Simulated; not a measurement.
Reaction (redistribution): `[CH3][GeH2][CH2]Cl` + `N=C[NH][AlH][F]` → `N=[CH][GeH2][CH2]Cl` + `C[NH][AlH][F]`

Computed with an electronic-structure code on PBE0-D4/def2-TZVP structures; ΔE is electronic, products minus reactants. CBS: MP2 limit from def2 TZ/QZ plus the TZ coupled-cluster correction, frozen cores. Functionals use def2-TZVPP. For Ge outer-core shells are correlated without core-valence functions, which leaves a few kJ/mol of doubt a bond. Scalar relativity is left out up to krypton. Each species was taken in one conformer, which may not be the lowest.

`[CH3][GeH2][CH2]Cl`:

```xyz
11

C     0.705    1.028   -1.063
Ge    0.279    0.327    0.702
C    -1.003   -1.159    0.528
Cl   -0.339   -2.440   -0.521
H     1.461    1.810   -0.992
H    -0.187    1.446   -1.531
H     1.088    0.224   -1.693
H    -0.380    1.407    1.587
H     1.535   -0.210    1.409
H    -1.224   -1.610    1.495
H    -1.937   -0.823    0.079
```

`N=C[NH][AlH][F]`:

Cartesian coordinates in Å:
```
N -0.128 1.057 1.626
C -0.876 0.288 0.957
N -0.592 -0.396 -0.217
Al 0.903 -0.438 -1.194
F 2.185 0.454 -0.674
H 0.799 1.160 1.211
H -1.891 0.118 1.328
H -1.379 -0.944 -0.537
H 0.980 -1.298 -2.501
```

`N=[CH][GeH2][CH2]Cl`:

Z-matrix (Å, degrees):
```
Ge
C 1 1.970
C 1 1.968 2 109.4
H 1 1.537 2 111.7 3 119.6
H 1 1.543 2 106.9 3 -118.9
N 2 1.265 1 125.7 3 120.3
H 2 1.095 1 117.7 3 -58.9
Cl 3 1.783 1 109.7 2 60.8
H 3 1.089 1 111.6 2 -180.0
H 3 1.089 1 111.1 2 -58.1
H 6 1.023 2 111.8 1 0.8
```

`C[NH][AlH][F]`:

Z-matrix (Å, degrees):
```
C
N 1 1.448
H 1 1.096 2 112.3
H 1 1.093 2 110.0 3 119.1
H 1 1.096 2 112.3 3 -121.7
Al 2 1.758 1 127.2 3 -119.0
H 2 1.009 1 112.3 3 61.0
F 6 1.652 2 117.9 1 -180.0
H 6 1.571 2 122.1 1 0.0
```

```csv
level,ΔE (eV)
PBE0-D4,0.98
PBE0,0.97
```

(1) What does CCSD(T)/CBS give? (An estimate is asked.)

Largest T1 diagnostic among the species: 0.014.

Results:

(1) The calculation gave: +0.90 eV. The listed levels differ from it by 0.08, 0.07 eV.

CCSD(T)/CBS has its own doubt, a few kJ/mol and more with outer-core shells, so smaller differences from it don't rank the levels.

Wall-clock times of runs on species here (9 to 11 atoms): PBE0-D4/def2-TZVPP single point (4 runs), 3 to 5.5 s each on 2 to 4 threads; PBE0-D4/def2-TZVP relaxation (4 runs), 27 to 43 s each on 2 to 4 threads; PBE0-D4/def2-TZVP vibrational analysis (2 runs), 2.2 to 2.3 min each on 2 threads; CCSD(T)/def2-TZVPP single point (4 runs), 84 s to 4 min each on 2 to 4 threads. They ran on various AMD EPYC and Arm Neoverse processors (where recorded). Some hosts were shared, and the program was a development build.
